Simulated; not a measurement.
Redistribution: C2H3BrF2 + CHBr2F → C2H4F2 + CBr3F

Species: C2H3BrF2 `FCC(F)Br`, singlet; CHBr2F (dibromofluoromethane) `FC(Br)Br`, singlet; C2H4F2 (1,2-difluoroethane) `FCCF`, singlet; CBr3F (tribromofluoromethane) `FC(Br)(Br)Br`, singlet. The partners trade Br for H; both sit on C, so the bond types are kept.

Shapes, held fixed at every level: PBE0-D4/def2-TZVP. Flexible molecules stand in one conformer, not always the lowest. Programs: an electronic-structure code. Electronic energies: no zero-point or thermal term.

(1) Estimate ΔE of this reaction.

Answers

(1) The highest level, CCSD(T)/def2-TZVPP, gives ΔE = +31.7 kJ/mol; the levels span +26.4 to +45.9. The column of differences is taken from that level and isn't an error. No measured value is set beside it here. Relativity is left out for Br unless named. Correlated rows may include outer-core shells of Br, which these sets cover unevenly. Core time is wall time times threads, on shared x86 and Arm servers, and rough.

```csv
level,kind,ΔE (kJ/mol),less CCSD(T)/def2-TZVPP,core time (sum over the molecules)
HF/def2-TZVPP,Hartree–Fock,+45.9,+14.2,–
PBE-D4/def2-TZVPP,GGA,+26.4,-5.3,24 s
r2SCAN-D4/def2-TZVPP,meta-GGA,+30.7,-1.0,51 s
B3LYP-D4/def2-TZVPP,global hybrid,+28.8,-2.9,50 s
PBE0-D4/def2-TZVPP,global hybrid,+30.5,-1.2,36 s
wB97X-V/def2-TZVPP,range-separated hybrid,+30.8,-0.9,83 s
CCSD/def2-TZVPP,coupled cluster or CI,+34.2,+2.5,–
CCSD(T)/def2-TZVPP,coupled cluster or CI,+31.7,0.0,24 min
```

Cost: 27 timed runs behind this (inputs of 5 to 8 atoms) needed 0.9 s to 3.2 min of wall time each (median 3.4 s), on 4 threads of various AMD EPYC and Arm Neoverse processors. Among them: PBE-D4/def2-TZVPP single point (4 runs), 0.9 to 1.9 s each; CCSD(T)/def2-TZVPP single point (4 runs), 22 s to 3.2 min each. Each time covers all that its run computed. The hosts were shared, and the program was a development build.
